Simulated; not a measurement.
Ac I, configuration [Rn] 6d1 7s2.

Method: scalar-relativistic Kohn-Sham, PBEsol, spin-polarised, spherical densities, finite nucleus; open shells are filled with parallel spins first (spin-orbit coupling, left out, can overturn this in heavy ions); Fermi nuclear charge, rms radius 5.6697 fm; computed with a radial shooting solver on a logarithmic mesh with Libxc functionals.

Energy parts (eV):
part                       energy
total                  -698926.09
kinetic                 810354.93
electron-nucleus      -1759520.18
Hartree                 262164.68
exchange-correlation    -11925.52

Orbitals (lengths in bohr, moments of r in powers of bohr; <r^-3> diverges for s and p1/2):
\begin{tabular}{lrrrrr}
orbital & occ. & eigenvalue (eV) & <r^2> & <r^-3> & <1/r> \\ \hline
1s down & 1 & -106954.6 & 0.0002874 & - & 115.6 \\
1s up & 1 & -106954.6 & 0.0002874 & - & 115.6 \\
2s up & 1 & -19747.59 & 0.004313 & - & 27.24 \\
2s down & 1 & -19747.58 & 0.004313 & - & 27.24 \\
2p up & 3 & -16596.11 & 0.003792 & 41290 & 23.15 \\
2p down & 3 & -16596.10 & 0.003792 & 41290 & 23.15 \\
3s up & 1 & -4924.549 & 0.02763 & - & 10.07 \\
3s down & 1 & -4924.544 & 0.02763 & - & 10.07 \\
3p up & 3 & -4041.472 & 0.02927 & 9883 & 8.907 \\
3p down & 3 & -4041.467 & 0.02927 & 9883 & 8.907 \\
3d up & 5 & -3232.976 & 0.02432 & 1131 & 8.296 \\
3d down & 5 & -3232.969 & 0.02432 & 1131 & 8.296 \\
4s up & 1 & -1223.118 & 0.1288 & - & 4.380 \\
4s down & 1 & -1223.110 & 0.1288 & - & 4.380 \\
4p up & 3 & -934.0982 & 0.1493 & 2550 & 3.883 \\
4p down & 3 & -934.0902 & 0.1493 & 2550 & 3.883 \\
4d up & 5 & -629.0648 & 0.1640 & 263.8 & 3.506 \\
4d down & 5 & -629.0553 & 0.1640 & 263.8 & 3.506 \\
4f up & 7 & -300.8103 & 0.1688 & 57.69 & 3.154 \\
4f down & 7 & -300.7999 & 0.1688 & 57.69 & 3.154 \\
5s up & 1 & -262.4152 & 0.5701 & - & 1.944 \\
5s down & 1 & -262.3847 & 0.5701 & - & 1.944 \\
5p up & 3 & -175.0719 & 0.7267 & 572.3 & 1.680 \\
5p down & 3 & -175.0435 & 0.7267 & 572.3 & 1.680 \\
5d up & 5 & -80.1022 & 1.050 & 46.61 & 1.372 \\
5d down & 5 & -80.0764 & 1.050 & 46.62 & 1.372 \\
6s up & 1 & -40.6292 & 2.865 & - & 0.8179 \\
6s down & 1 & -40.4877 & 2.850 & - & 0.8201 \\
6p up & 3 & -20.2600 & 4.416 & 88.23 & 0.6502 \\
6p down & 3 & -19.9729 & 4.374 & 89.50 & 0.6538 \\
7s up & 1 & -4.1428 & 20.66 & - & 0.2919 \\
7s down & 1 & -3.7403 & 21.51 & - & 0.2863 \\
6d up & 1 & -2.4666 & 14.63 & 2.897 & 0.3675 \\
6d down & 0 & -2.0219 & 15.43 & 2.851 & 0.3628 \\
\end{tabular}

The highest occupied level is 6d up at -2.467 eV. Summed over all electrons, <r^2> = 110.6 bohr^2, which gives a Langevin (diamagnetic) susceptibility term of -87.6 x 10^-6 cm^3/mol.

Timing: the calculation behind this took 0.42 s (wall time) on one thread (processor not recorded).
